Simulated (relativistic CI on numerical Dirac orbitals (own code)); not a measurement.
Lv LXXXII: computed level list

Computed by Dirac-Coulomb-Breit CI, KLI orbitals optimised for each configuration, model QED (radiative potential, 1s self-energy scaled to tabulated hydrogen-like ionisation energies up to Z = 110 and extrapolated), unscaled Slater integrals (own radial code, finite nucleus).

CI space (outside the closed core [Ar] 3d10): 4s2 4p5, 4s2 4p4 4d, 4s 4p6, 4s2 4p4 4f, 4s 4p5 4d, 4s 4p5 4f, 4s2 4p3 4d 4f, 4s 4p4 4d2, 4p6 4d, 4s2 4p4 5s, 4p6 4f, 4s 4p4 4f2, 4s2 4p3 4f 5s, 4s2 4p4 5p, 4p5 4d 4f, 4s 4p4 4d 5s, 4s2 4p4 5d, 4p6 5s, 4s 4p5 5s, 4s2 4p4 5f, 4s2 4p4 5g, 4s 4p5 5p, 4s2 4p4 6s, 4p5 4f 5s, 4s 4p5 5d, 4s2 4p4 6p, 4s 4p4 5s2, 4s2 4p3 4d2, 4s2 4p2 4d3, 4s2 4p2 4d2 4f, 4s 4p3 4d3, 4s 4p3 4d2 4f, 4s2 4p2 4d2 5s, 4p5 4d2, 4p4 4d3, 4p4 4d2 4f, 4p4 4d2 5s, 4s2 4p3 5s2, 4s2 4p2 4d 5s2, 4s2 4p2 4f 5s2, 4s 4p3 4d 5s2, 4s 4p3 4f 5s2, 4p5 4d 5s, 4p4 4d 4f 5s, 4p4 4d 5s2. Double excitations out of closed p, d and f shells are left out; levels of such configurations are missing from the list, as are those of other unlisted configurations, and high levels can miss mixing partners. These lack a partner that the ground configuration has and come out too high: 4s2 4p4 5p, 4s2 4p4 5d, 4s 4p5 5s, 4s2 4p4 5f, 4s2 4p4 5g.

The lowest level is 4s2 4p5 2P°_3/2, with 100 % of that term; Hund's rules for 4s2 4p5 give 2P° with J = 3/2, in agreement.

```csv
No.,Configuration,Term,J,E (eV),%,Landé g,jj configuration (%)
1,4s2 4p5,2P°,3/2,0.000,100,1.318,4p3/2^3 (100)
2,4s2 4p4 4d,2D,3/2,310.024,34,1.175,4p3/2^2 4d3/2 (100)
3,4s2 4p4 4d,4D,5/2,317.176,32,1.140,4p3/2^2 4d3/2 (99)
4,4s2 4p4 4d,4P,1/2,317.538,53,1.793,4p3/2^2 4d3/2 (99)
5,4s2 4p4 4d,2F,7/2,318.722,38,1.092,4p3/2^2 4d3/2 (100)
6,4s2 4p4 4d,2D,3/2,335.732,66,0.817,4p3/2^2 4d3/2 (99)
7,4s2 4p4 4d,2F,7/2,509.383,49,1.240,4p3/2^2 4d5/2 (100)
8,4s2 4p4 4d,4F,9/2,510.927,67,1.245,4p3/2^2 4d5/2 (100)
9,4s2 4p4 4d,2P,1/2,520.627,63,1.077,4p3/2^2 4d5/2 (99)
10,4s2 4p4 4d,2D,5/2,535.943,57,1.199,4p3/2^2 4d5/2 (100)
11,4s2 4p4 4d,2P,3/2,546.857,45,1.204,4p3/2^2 4d5/2 (99)
12,4s2 4p4 4d,2D,5/2,553.305,64,1.199,4p3/2^2 4d5/2 (99)
13,4s2 4p3 4d2,4F°,3/2,632.516,27,0.896,4p3/2 4d3/2^2 (100)
14,4s2 4p3 4d2,2F°,5/2,639.831,24,0.976,4p3/2 4d3/2^2 (99)
15,4s2 4p3 4d2,4D°,1/2,639.975,48,0.230,4p3/2 4d3/2^2 (100)
16,4s2 4p3 4d2,2G°,7/2,640.785,27,1.021,4p3/2 4d3/2^2 (99)
17,4s2 4p3 4d2,2P°,3/2,659.608,24,1.326,4p3/2 4d3/2^2 (99)
18,4s2 4p3 4d2,4G°,9/2,829.741,32,1.160,4p3/2 4d3/2 4d5/2 (99)
19,4s2 4p3 4d2,2F°,7/2,832.943,22,1.188,4p3/2 4d3/2 4d5/2 (97)
20,4s2 4p3 4d2,4D°,5/2,841.558,26,1.367,4p3/2 4d3/2 4d5/2 (97)
21,4s2 4p3 4d2,2F°,5/2,842.503,23,1.101,4p3/2 4d3/2 4d5/2 (89)
22,4s2 4p3 4d2,4D°,3/2,843.664,32,1.080,4p3/2 4d3/2 4d5/2 (94)
23,4s2 4p3 4d2,4P°,1/2,843.855,38,1.525,4p3/2 4d3/2 4d5/2 (96)
24,4s2 4p3 4d2,2H°,11/2,844.380,43,1.123,4p3/2 4d3/2 4d5/2 (99)
25,4s2 4p3 4d2,2F°,7/2,846.466,27,1.079,4p3/2 4d3/2 4d5/2 (85)
26,4s2 4p3 4d2,2G°,9/2,849.665,23,1.065,4p3/2 4d3/2 4d5/2 (60)
27,4s2 4p3 4d2,2G°,7/2,857.823,18,1.109,4p3/2 4d3/2 4d5/2 (87)
28,4s2 4p3 4d2,2F°,5/2,861.520,26,1.050,4p3/2 4d3/2 4d5/2 (89)
29,4s2 4p3 4d2,2P°,3/2,866.218,19,1.325,4p3/2 4d3/2 4d5/2 (93)
30,4s2 4p3 4d2,2F°,5/2,867.592,23,1.044,4p3/2 4d3/2 4d5/2 (81)
31,4s2 4p3 4d2,2D°,3/2,872.917,25,0.988,4p3/2 4d3/2 4d5/2 (90)
32,4s2 4p3 4d2,2P°,1/2,875.227,28,0.596,4p3/2 4d3/2 4d5/2 (61)
33,4s2 4p4 4f,2F°,5/2,878.634,38,0.995,4p3/2^2 4f5/2 (86)
34,4s2 4p4 4f,4D°,3/2,881.920,30,0.947,4p3/2^2 4f5/2 (78)
35,4s2 4p4 4f,4D°,1/2,887.203,38,0.359,4p3/2^2 4f5/2 (58)
36,4s2 4p4 4f,4F°,7/2,892.596,27,1.084,4p3/2^2 4f5/2 (68)
37,4s2 4p4 4f,2G°,9/2,902.451,22,1.068,4p3/2^2 4f5/2 (60)
38,4s2 4p4 4f,2F°,5/2,911.455,45,0.906,4p3/2^2 4f5/2 (71)
39,4s2 4p4 4f,4G°,11/2,940.680,65,1.200,4p3/2^2 4f7/2 (97)
40,4s2 4p4 4f,2G°,9/2,940.877,49,1.186,4p3/2^2 4f7/2 (99)
41,4s2 4p4 4f,2D°,3/2,949.471,51,1.004,4p3/2^2 4f7/2 (98)
42,4s2 4p4 4f,2F°,7/2,950.970,61,1.140,4p3/2^2 4f7/2 (93)
43,4s2 4p4 4f,2D°,5/2,955.780,46,1.105,4p3/2^2 4f7/2 (92)
44,4s2 4p4 4f,2F°,7/2,964.796,59,1.141,4p3/2^2 4f7/2 (98)
45,4s2 4p2 4d3,4F,3/2,965.624,32,0.763,4p1/2^2 4d3/2^3 (100)
```

Energies count from the lowest computed level; ° marks odd parity. Filled j subshells are mostly left out of the jj labels.

The mean weight of the leading LS term, summed over parents, in these 45 levels is 40 %, and that of the leading jj configuration (from the same eigenvectors) 91 %, so jj coupling describes them better and the LS labels are nominal.

At this charge energies of transitions that change n are usually good to better than 1 %, and those within a shell (Δn = 0) to a few per cent.

LS names give the leading component of a level, which can be under half, so a name can repeat, a term be missing and a line seem to break the LS rules.

Run time: the calculation behind this took 16 s (wall time) on one thread of Arm Neoverse V2. The host was shared with other jobs, which can slow a run.
